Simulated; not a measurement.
Values are calculated unless marked as measured or tabulated.
Q: These are the eigenvalues of the occupied orbitals of an atom or ion with whole-number occupations (eV). Code: a radial shooting solver on a logarithmic mesh with Libxc functionals. Model: scalar-relativistic Kohn-Sham, SOGGA, spin-polarised, spherical densities, point nucleus.

1s up: -101427.6
1s down: -101427.5
2s up: -18588.39
2s down: -18588.34
2p up: -15713.83
2p down: -15713.75
3s up: -4615.693
3s down: -4615.630
3p up: -3805.975
3p down: -3805.905
3d up: -3044.288
3d down: -3044.223
4s up: -1147.233
4s down: -1147.132
4p up: -882.3042
4p down: -882.1965
4d up: -595.8815
4d down: -595.7620
4f up: -284.8866
4f down: -284.7575
5s up: -262.2412
5s down: -261.9667
5p up: -183.8840
5p down: -183.5940
5d up: -97.8109
5d down: -97.2363
6s up: -66.9992
6s down: -64.4644
6p up: -48.4655

Which element is it, and in what charge state? The configuration may be excited. Open shells, if any, are filled with parallel spins first.

A: Z = 87, francium, charge +4: Fr4+ in [Hg] 6p3. The list shows which subshells hold electrons but not how many an open one holds; the 1s level, -3727.4 hartree, gives Z - s = 86.3 by -(Z - s)^2/2, which with screening and relativity narrows Z to a few neighbours, and the depths of the outer levels then fix element, charge and occupations together.

The calculation behind this took 0.34 s (wall time) on one thread (processor not recorded).
